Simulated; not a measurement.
A set of 12 reactions (ligand exchange), with CCSD(T)/CBS values in kJ/mol:

| reaction | ΔE |
| --- | --- |
| `[NH2][Nb]([OH])([F])=[S]` + HCl → `[OH][Nb]([F])(=[S])[Cl]` + NH₃ | -68.3 |
| `O=CO[SiH2][SiH2]O` + `OCF` → `O[SiH2]OCF` + `O=CO[SiH3]` | -101.6 |
| `B[SiH2][CH]1[NH][AlH]1` + NH₃ → `B[SiH2]N` + `[CH2]1[NH][AlH]1` | -35.5 |
| `N[CH2][Zn][SiH3]` + H–F → `N[CH2][Zn][F]` + SiH₄ | -75.1 |
| `[CH3][Ge]([F])([F])[SiH3]` + CH₃SH → `C[S][Ge]([CH3])([F])[F]` + SiH₄ | -40.2 |
| `[NH]=[Ta]([NH2])([NH2])[NH2]` + HCl → `[NH]=[Ta]([NH2])([NH2])[Cl]` + NH₃ | -100.6 |
| `C[BH][GeH2][F]` + `O[SiH2]F` → `CBO[SiH2]F` + `[F][GeH3]` | -143.4 |
| `N[SiH2]CBCl` + `[AlH2][SH]` → `N[SiH2][S][AlH2]` + `CBCl` | -58.9 |
| `O[SiH](F)[O][GeH3]` + `[SiH3]S` → `[SiH3][S][GeH3]` + `O[SiH](O)F` | -12.9 |
| `[SiH3][O][Al]([Cl])[GaH2]` + HCl → `[SiH3][O][Al]([Cl])[Cl]` + `[GaH3]` | -120.3 |
| `O=C[BH][GeH3]` + HBr → `O=CBBr` + GeH₄ | -87.9 |
| `[BH2][Al]([CH3])[CH3]` + `[CH2]1[NH][AlH]1` → `B[N]1[CH2][AlH]1` + `[CH3][AlH][CH3]` | -171.0 |

Calculated with an electronic-structure code (gas phase, PBE0-D4/def2-TZVP geometries, no zero-point term in ΔE). CCSD(T)/CBS adds triple-zeta CCSD(T) − MP2 to the extrapolated MP2 energy (def2 sets, frozen cores). This one scheme is used for every species. DFT in def2-TZVPP. B3LYP here is the variant with VWN-RPA as its local correlation; programs differ in this. def2 core potentials past Kr. For Br, Ga, Ge, Nb, Ta outer-core shells are correlated without core-valence functions, which leaves a few kJ/mol of doubt a bond. Scalar relativity is left out up to krypton. One conformer a species, not always the lowest.

Give the mean, mean absolute and largest difference (level minus CCSD(T)/CBS, kJ/mol) for: PBE-D4, r2SCAN-D4, B3LYP-D4, ωB97M-V, B2PLYP, PBE, r2SCAN, PBE0, HF/def2-TZVPP, CCSD/def2-TZVPP, HF/def2-QZVPP, MP2/def2-QZVPP, SCS-MP2/def2-QZVPP, CCSD/CBS(def2). (An estimate is asked.)

Computed: 
```csv
level,mean,mean absolute,largest
PBE-D4,7.2,9.2,29.1
r2SCAN-D4,-0.6,3.7,8.4
B3LYP-D4,-0.4,2.5,-8.4
ωB97M-V,-1.9,2.7,-8.1
B2PLYP,-3.7,4.7,-8.7
PBE,6.6,8.5,25.4
r2SCAN,-0.9,3.5,7.3
PBE0,3.0,5.5,17.1
HF/def2-TZVPP,-11.4,14.5,-26.5
CCSD/def2-TZVPP,-0.6,3.7,7.5
HF/def2-QZVPP,-12.2,15.5,-30.0
MP2/def2-QZVPP,-6.3,6.3,-10.5
SCS-MP2/def2-QZVPP,-6.4,7.3,-13.7
CCSD/CBS(def2),-0.6,2.4,-4.6
```

The largest T1 diagnostic in the set is 0.023, for `[NH2][Nb]([OH])([F])=[S]` (customary mark 0.02).

CCSD(T)/CBS is a level of theory with its own doubt, and the functionals carry their triple-zeta basis error, so these figures describe this set and don't rank the functionals.

Wall-clock times of runs on species here (2 to 12 atoms): PBE-D4/def2-TZVPP single point (42 runs), 0.2 to 9.5 s each on 2 to 4 threads, plus one NVIDIA H100 GPU for 3 of the runs; r2SCAN-D4/def2-TZVPP single point (42 runs), 0.5 to 12 s each on 2 to 4 threads, plus one NVIDIA H100 GPU for 3 of the runs; MP2/def2-QZVPP single point (30 runs), 3.3 to 52 s each on 2 to 4 threads, plus one NVIDIA H100 GPU for 4 of the runs; PBE0-D4/def2-TZVP vibrational analysis (34 runs), 1.2 s to 4.5 min each on 2 to 4 threads, plus one NVIDIA H100 GPU for 3 of the runs. They ran on various AMD EPYC, Arm Neoverse and Intel Xeon processors (where recorded). Some hosts and some GPUs were shared with other jobs. The program was a development build.
